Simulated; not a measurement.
Species: Xe. Configuration: [Xe] (the NIST ground configuration).

Calculated with a radial shooting solver on a logarithmic mesh with Libxc functionals: non-relativistic Kohn-Sham, exchange-only LDA, spin-polarised, spherical densities, point nucleus; relativity is left out, which matters for an element this heavy.

Energy parts (Ry):
total: -14447.31443
kinetic: 14447.31443
electron-nucleus: -34311.21824
Hartree: 5757.48189
exchange: -340.89251

Orbitals (lengths in bohr, moments of r in powers of bohr; r(90%) holds 90 % of the orbital's charge):
| orbital | occ. | eigenvalue (Ry) | r(90%) |
|---|---|---|---|
| 1s | 2 | -2417.173 | 0.0501 |
| 2s | 2 | -366.4927 | 0.186 |
| 2p | 6 | -345.0331 | 0.167 |
| 3s | 2 | -74.69279 | 0.470 |
| 3p | 6 | -65.59497 | 0.465 |
| 3d | 10 | -48.61553 | 0.441 |
| 4s | 2 | -13.23866 | 1.08 |
| 4p | 6 | -10.01056 | 1.14 |
| 4d | 10 | -4.45934 | 1.32 |
| 5s | 2 | -1.25070 | 2.84 |
| 5p | 6 | -0.53138 | 3.55 |

The highest occupied level is 5p at -7.230 eV. The density falls to 0.001 e/bohr^3 at r = 4.48 bohr. Summed over all electrons, <r^2> = 63.27 bohr^2, which gives a Langevin (diamagnetic) susceptibility term of -50.1 x 10^-6 cm^3/mol. Virial ratio -V/T = 2.00000.

Timing: the run behind this took 0.3 s (wall time) on one thread (processor not recorded).
